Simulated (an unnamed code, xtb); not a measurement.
One start relaxed at several levels (xtb for GFN2-xTB, else the unnamed code in def2-TZVP; correlated levels with the program's default frozen cores; the unnamed code runs restricted): C2H7NSi (intended: SMILES [H]/N=C\[SiH2]C), positions of N2 and C5 exchanged.

```xyz
11

H     -1.3657     1.2816    -1.2774
N     -0.5847    -0.8091     1.1400
C      0.4213     0.3548    -1.4785
Si     0.7528     0.2149     0.3353
C     -0.6527     0.9027    -1.9180
H      1.1516    -0.0324    -2.1802
H      2.0554    -0.4338     0.5451
H      0.7700     1.5571     0.9353
H     -1.5679    -0.3178     0.9903
H     -0.6024    -1.8195     0.6821
H     -0.3776    -0.8986     2.2260
```
Charge 0, spin multiplicity 1.

MP2 started from a stationary point reached with B3LYP (VWN5)/def2-TZVP. Bonds are judged by distance (1.2 times the sum of covalent radii, 1.32 for bridging hydrogen, 1.5 where pieces are held stiffly; atoms across a flat four-ring of two O, N, S or halogen bridges, and doubly bridged s-block atoms, are not joined).

| level | first stationary point | lowering from it (kcal/mol) | final structure | point group | C–C bonds (Å) | C–Si bonds (Å) | N–Si bonds (Å) | lowest mode (cm⁻¹) | rough cost (core-s, shared machine) |
|---|---|---|---|---|---|---|---|---|---|
| GFN2-xTB | minimum | 0.0 | lost H–N, N–C, Si–C, C–H …; formed H–C, N–Si, N–H, N–H … (bonds: 1 C–C, 2 C–H, 1 C–Si, 3 H–N, 2 H–Si, 1 N–Si) | Cs | 1.349 | 1.873 | 1.907 | 109 | - |
| PBE | minimum | 0.0 | lost H–N, N–C, Si–C, C–H …; formed H–C, N–Si, N–H, N–H … (bonds: 1 C–C, 2 C–H, 1 C–Si, 3 H–N, 2 H–Si, 1 N–Si) | Cs | 1.352 | 1.873 | 1.887 | 72 | 500 |
| B3LYP (VWN5) | minimum | 0.0 | lost H–N, N–C, Si–C, C–H …; formed H–C, N–Si, N–H, N–H … (bonds: 1 C–C, 2 C–H, 1 C–Si, 3 H–N, 2 H–Si, 1 N–Si) | C1 | 1.357 | 1.820 | 1.942 | 109 | 600 |
| MP2 | minimum | 0.0 | ___ | C1 | ___ | ___ | ___ | ___ | 2000 (from a pre-relaxed start) |

Question: Estimate the withheld MP2 entries.

Answer: 
- MP2, final structure: [H]/[C-]=C\[SiH2][NH3+]
- MP2, C–C bonds (Å): 1.369
- MP2, C–Si bonds (Å): 1.798
- MP2, N–Si bonds (Å): 1.932
- MP2, lowest mode (cm⁻¹): 145

GFN2-xTB: Another start of this set ends 99.1 kcal/mol lower at this level ([H]/N=[SiH]\CC; Cs).
PBE: Another start of this set ends 62.9 kcal/mol lower at this level ([H]/N=[SiH]\CC; Cs).
B3LYP (VWN5): Another start of this set ends 66.9 kcal/mol lower at this level (the intended structure, SMILES [H]/N=C\[SiH2]C; C1).
MP2: Another start of this set ends 69.6 kcal/mol lower at this level ([H]/N=[SiH]\CC; Cs).
